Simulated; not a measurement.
`O=CNC(F)[SiH3]` + silanol → disiloxane + `O=CNCF`  (ligand exchange at the Si–C bond)

Isolated molecules relaxed with PBE0-D4/def2-TZVP; ΔE leaves out vibrations. CBS: MP2 limit from def2 TZ/QZ plus the TZ coupled-cluster correction, frozen cores. DFT in def2-TZVPP. B3LYP here is the variant with VWN-RPA as its local correlation; programs differ in this. Each species was taken in one conformer, which may not be the lowest.

| level | ΔE (kJ/mol) | difference from CCSD(T)/CBS |
| --- | --- | --- |
| PBE-D4 | -111.4 | 18.7 |
| r2SCAN-D4 | -126.0 | 4.1 |
| PBE0-D4 | -121.5 | 8.6 |
| B3LYP-D4 | -130.5 | -0.4 |
| ωB97X-V | -128.2 | 1.9 |
| ωB97M-V | -127.0 | 3.1 |
| B2PLYP | -134.5 | -4.4 |
| PBE | -112.7 | 17.4 |
| r2SCAN | -126.5 | 3.6 |
| PBE0 | -122.7 | 7.4 |
| B3LYP | -132.5 | -2.4 |
| HF/def2-TZVPP | -160.0 | -29.9 |
| MP2/def2-TZVPP | -134.3 | -4.2 |
| SCS-MP2/def2-TZVPP | -138.9 | -8.8 |
| CCSD/def2-TZVPP | -135.8 | -5.7 |
| CCSD(T)/def2-TZVPP | -131.3 | -1.2 |
| HF/def2-QZVPP | -162.2 | -32.1 |
| MP2/def2-QZVPP | -134.4 | -4.3 |
| SCS-MP2/def2-QZVPP | -139.0 | -8.9 |
| HF/CBS(def2) | -162.5 | -32.4 |
| MP2/CBS(def2) | -133.2 | -3.1 |
| CCSD/CBS(def2) | -134.7 | -4.6 |
| CCSD(T)/CBS | -130.1 | 0 |

Largest T1 diagnostic among the species: 0.015.

In def2-TZVPP, CCSD(T) changes the Hartree–Fock value by +28.7 kJ/mol (the triples alone add +4.6 kJ/mol) and MP2 changes it by +25.7 kJ/mol. From PBE to PBE0 (25 % exact exchange), in def2-TZVPP and without D4, ΔE moves by −10.0 kJ/mol.

CCSD(T)/CBS has its own doubt, a few kJ/mol and more with outer-core shells, so smaller differences from it don't rank the levels.

Wall-clock times of runs on species here (6 to 12 atoms): PBE-D4/def2-TZVPP single point (4 runs), 1.1 to 2.9 s each; r2SCAN-D4/def2-TZVPP single point (4 runs), 2 to 5.5 s each; MP2/def2-QZVPP single point (4 runs), 4.3 to 28 s each; CCSD(T)/def2-TZVPP single point (4 runs), 5.5 s to 5.6 min each. They ran on 2 to 4 threads of AMD EPYC 7B13 or Arm Neoverse V2 (where recorded). Some hosts were shared, so the times are rough. The program was a development build.
